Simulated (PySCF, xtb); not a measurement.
C2H10O2Si2, SMILES CO[Si@@](C)(O)[SiH3]. Other conformers were not sampled.

Harmonic wavenumbers (cm⁻¹) from xtb 6.7.1 with GFN2-xTB at its own minimum, in rising order: 13, 72, 93, 102, 116, 123, 164, 203, 242, 249, 322, 451, 456, 465, 681, 738, 777, 796, 800, 809, 817, 842, 904, 1137, 1140, 1154, 1378, 1420, 1485, 1489, 1492, 1499, 2166, 2219, 2238, 2939, 2952, 2989, 3008, 3029, 3047, 3643.

What does PBE-D3(BJ)/def2-SVP run with PySCF give at its own minimum? (The exact figures need the calculation; the answer reports its results.)

49, 77, 91, 119, 125, 148, 157, 176, 243, 244, 322, 415, 482, 485, 644, 718, 731, 765, 814, 847, 897, 904, 913, 1117, 1137, 1171, 1212, 1374, 1379, 1423, 1424, 1429, 2137, 2152, 2166, 2908, 2968, 2973, 3032, 3064, 3076, 3743. Paired by order, the mean absolute difference is 37 cm⁻¹ and the zero-point energies are 72.4 and 71.8 kcal/mol.
